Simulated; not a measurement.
Program: an electronic-structure code. Geometries: PBE0-D4/def2-TZVP. ΔE: electronic, gas phase. CBS: MP2 limit from def2 TZ/QZ plus the TZ coupled-cluster correction, frozen cores. DFT in def2-TZVPP. B3LYP here is the variant with VWN-RPA as its local correlation; programs differ in this. Each species was taken in one conformer, which may not be the lowest.

Reaction (redistribution): `CB([SiH3])Cl` + `CN([SiH2]F)[SiH2]Cl` → `CB(F)[SiH3]` + `CN([SiH2]Cl)[SiH2]Cl`

`CB([SiH3])Cl`:

Cartesian coordinates in Å:
```
C 0.212 1.241 -0.978
B -0.095 0.537 0.371
Si -0.144 -1.471 0.638
Cl -0.416 1.508 1.802
H -0.347 0.780 -1.799
H 1.268 1.055 -1.218
H 0.046 2.319 -0.978
H 0.720 -1.868 1.783
H 0.299 -2.217 -0.573
H -1.542 -1.884 0.950
```

`CN([SiH2]F)[SiH2]Cl`:

```xyz
13

C     1.395   -0.582   -0.156
N     0.036   -0.048   -0.008
Si   -1.281   -0.956   -0.614
F    -1.665   -2.170    0.356
Si   -0.133    1.448    0.818
Cl    0.682    2.987   -0.284
H     1.404   -1.412   -0.867
H     1.789   -0.950    0.796
H     2.075    0.183   -0.541
H    -2.463   -0.075   -0.708
H    -0.892   -1.582   -1.898
H     0.624    1.433    2.090
H    -1.571    1.722    1.014
```

`CB(F)[SiH3]`:

```xyz
10

C     1.598    0.054   -0.047
B     0.213   -0.641   -0.194
F     0.171   -1.919   -0.567
Si   -1.591    0.263    0.141
H     1.710    0.453    0.968
H     2.444   -0.602   -0.267
H     1.645    0.931   -0.703
H    -2.407    0.261   -1.106
H    -1.428    1.674    0.587
H    -2.355   -0.473    1.187
```

`CN([SiH2]Cl)[SiH2]Cl`:

Cartesian coordinates in Å:
```
C 0.958 1.058 -0.502
N 0.063 0.004 -0.013
Si -0.063 -0.226 1.680
Cl -1.114 1.298 2.591
Si -0.882 -0.838 -1.171
Cl 0.315 -2.011 -2.369
H 1.468 0.739 -1.415
H 1.730 1.279 0.239
H 0.415 1.985 -0.711
H -0.788 -1.487 1.938
H 1.287 -0.192 2.286
H -1.555 0.104 -2.094
H -1.834 -1.713 -0.457
```

(1) Is it downhill or uphill in electronic energy at CCSD(T)/CBS, and by how much? (Estimate.)

(2) What do these levels give: r2SCAN-D4, ωB97M-V, PBE, PBE0, B3LYP, HF/def2-TZVPP, MP2/def2-TZVPP, SCS-MP2/def2-TZVPP, MP2/def2-QZVPP, SCS-MP2/def2-QZVPP, HF/CBS(def2), MP2/CBS(def2)? (An estimate is asked.)

Largest T1 diagnostic among the species: 0.013.

Results:

(1) Computed: Nearly level: ΔE = +2.2 kJ/mol.

(2) Computed: r2SCAN-D4 -1.9, ωB97M-V -3.3, PBE -4.4, PBE0 -4.2, B3LYP -3.1, HF/def2-TZVPP -4.2, MP2/def2-TZVPP 3.4, SCS-MP2/def2-TZVPP 2.8, MP2/def2-QZVPP 4.5, SCS-MP2/def2-QZVPP 3.7, HF/CBS(def2) -2.9, MP2/CBS(def2) 4.6 kJ/mol.

In def2-TZVPP, CCSD(T) changes the Hartree–Fock value by +5.3 kJ/mol (the triples alone add +0.7 kJ/mol) and MP2 changes it by +7.6 kJ/mol.

Wall times of runs on species here (10 to 13 atoms): PBE0-D4/def2-TZVPP single point (4 runs), 3 to 7 s each on 2 threads, plus one NVIDIA H100 GPU for 2 of the runs; r2SCAN-D4/def2-TZVPP single point (4 runs), 3.1 to 8 s each on 2 threads, plus one NVIDIA H100 GPU for 2 of the runs; wB97M-V/def2-TZVPP single point (4 runs), 3.9 to 20 s each on 2 threads, plus one NVIDIA H100 GPU for 2 of the runs; MP2/def2-QZVPP single point (4 runs), 4.7 to 56 s each on 2 threads, plus one NVIDIA H100 GPU for 2 of the runs; PBE0-D4/def2-TZVP relaxation (4 runs), 29 s to 4.2 min each on 2 threads, plus one NVIDIA H100 GPU for 2 of the runs; PBE0-D4/def2-TZVP vibrational analysis (2 runs), 2.4 to 7.9 min each on 2 threads. The processor was AMD EPYC 7R13 (where recorded). Some hosts and some GPUs were shared, so the times are rough. The program was a development build.
